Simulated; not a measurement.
Stepwise reaction of `[NH2][Y]([NH2])[NH2]` with methanol, as a gas-phase model of exchange steps in deposition or etching. ΔE in kJ/mol.

Computed with an electronic-structure code on PBE0-D4/def2-TZVP structures; ΔE is electronic, products minus reactants. CCSD(T)/CBS is the MP2 limit (def2-TZVPP, def2-QZVPP) plus CCSD(T) − MP2 in def2-TZVPP, frozen cores. This one scheme is used for every species. Functionals use def2-TZVPP. B3LYP here is the variant with VWN-RPA as its local correlation; programs differ in this. def2 core potentials past Kr. For Y outer-core shells are correlated without core-valence functions, which leaves a few kJ/mol of doubt a bond. Each species was taken in one conformer, which may not be the lowest.

| step | reaction | PBE-D4 | B3LYP-D4 | ωB97M-V | CCSD(T)/CBS |
| --- | --- | --- | --- | --- | --- |
| 1 | `[NH2][Y]([NH2])[NH2]` + CH₃OH → `C[O][Y]([NH2])[NH2]` + NH₃ | -81.2 | -85.1 | -83.2 | -83.6 |
| 2 | `C[O][Y]([NH2])[NH2]` + CH₃OH → `C[O][Y]([NH2])[O]C` + NH₃ | -82.7 | -85.8 | -83.2 | -83.6 |

(1) Give the row of step 3, `C[O][Y]([NH2])[O]C` + CH₃OH → `C[O][Y]([O]C)[O]C` + NH₃. (An estimate is asked.)

(2) By hand: ΔE of the 3 steps together at CCSD(T)/CBS.

Results:

(1) Computed: 
| step | reaction | PBE-D4 | B3LYP-D4 | ωB97M-V | CCSD(T)/CBS |
| --- | --- | --- | --- | --- | --- |
| 3 | `C[O][Y]([NH2])[O]C` + CH₃OH → `C[O][Y]([O]C)[O]C` + NH₃ | -79.1 | -82.6 | -79.9 | -80.2 |

(2) (-83.6) + (-83.6) + (-80.2) = -247.4 kJ/mol, or -82.5 kJ/mol a step.

In ΔE the steps differ by no more than 3.4 kJ/mol. All are downhill at CCSD(T)/CBS. PBE-D4 differs from CCSD(T)/CBS by 0.9 to 2.4 kJ/mol a step. Isolated molecules leave out the surface, adducts and barriers. Largest T1 diagnostic: 0.014.

Wall times of runs on species here (4 to 16 atoms): PBE0-D4/def2-TZVPP single point (6 runs), 0.46 to 8.5 s each on 2 to 4 threads, plus one NVIDIA H100 GPU for 2 of the runs; PBE0-D4/def2-TZVP vibrational analysis (5 runs), 7.5 s to 7 min each on 2 to 4 threads, plus one NVIDIA H100 GPU for one of the runs. They ran on various AMD EPYC and Arm Neoverse processors (where recorded). Some hosts and some GPUs were shared, and the program was a development build.
